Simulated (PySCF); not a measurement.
From one molecule to another.

First species: C₅H₉NO₃.
SMILES: `C(OC=O)C(=O)N(C)C`

Second species: allylacetic acid, C₅H₈O₂.
SMILES: `C(CC(O)=O)C=C`

Levels: PBE0/def2-SVPD for dipole moment, HOMO energy, LUMO energy, HOMO–LUMO gap, static isotropic polarisability and electronic spatial extent ⟨r²⟩ about the centre of nuclear charge; TDDFT PBE0/def2-SVPD for lowest singlet excitation; TDA PBE0/def2-SVPD for lowest triplet excitation (Tamm–Dancoff); GFN2-xTB for rotational constant A and rotational constant C. Geometries: GFN2-xTB. Each structure is a single optimised conformer of the isolated species, non-relativistic unless stated. Electronic properties by PySCF.

The conformers computed, where there is a choice (atom-mapped SMILES and torsion angles):
- `[CH3:1][N:2]([CH3:3])[C:4](=[O:5])[CH2:6][O:7][CH:8]=[O:9]`: C1–N2–C4–O5 -4°, N2–C4–C6–O7 -173°, C4–C6–O7–C8 71°, C6–O7–C8–O9 8°
- `[CH2:1]=[CH:2][CH2:3][CH2:4][C:5](=[O:6])[OH:7]`: C1–C2–C3–C4 116°, C2–C3–C4–C5 -64°, C3–C4–C5–O6 -77°, H–O7–C5–C4 -177°

Problem. Which of the two has the higher dipole moment, and by how much?

Solution. The first: 4.56 D against 1.85 D, a difference of 2.71 D.

Problem. Which of the two has the higher ⟨r²⟩, and by how much?

Solution. The first: 1308 bohr² against 795 bohr², a difference of 513 bohr².

Problem. Which of the two has the higher LUMO energy, and by how much?

Solution. The first: 0.13 eV against 0.02 eV, a difference of 0.11 eV.

Problem. Which has the higher rotational constant C?

Solution. The second: 1.707 GHz against 0.955 GHz, a difference of 0.752 GHz.

Problem. Which has the higher T1 energy?

Solution. The first: 5.12 eV against 4.47 eV, a difference of 0.65 eV.

Problem. Which has the higher static isotropic polarisability?

Solution. The first: 78.6 au against 67.1 au, a difference of 11.5 au.

Problem. Which has the higher S1 energy?

Solution. The first: 5.91 eV against 5.85 eV, a difference of 0.06 eV.

Problem. Which has the higher rotational constant A?

Solution. The second: 3.942 GHz against 3.138 GHz, a difference of 0.804 GHz.

On the first: No computed singlet falls in the visible range (750 to 380 nm, 1.65 to 3.26 eV); S1 lies 2.65 eV above its blue end. The polarisability is 11.65 Å³ as a volume (1 au = 0.148185 Å³), or 1.12 au for each of the 70 electrons.

On the second: No computed singlet falls in the visible range (750 to 380 nm, 1.65 to 3.26 eV); S1 lies 2.59 eV above its blue end. The vertical singlet–triplet gap S1 − T1 is 1.38 eV (TDDFT singlet less Tamm–Dancoff triplet; S1: HOMO−1→LUMO, weight 0.83; T1: HOMO→LUMO+1, weight 0.85).

Timing: of two timed runs behind this (TDDFT PBE0/def2-SVPD; inputs of 15 to 18 atoms), the shorter needed 19 s of wall time and the longer 79 s, on one thread of Intel Xeon 6975P-C or Intel Xeon Platinum 8488C. The hosts were shared with other jobs, which can slow a run.
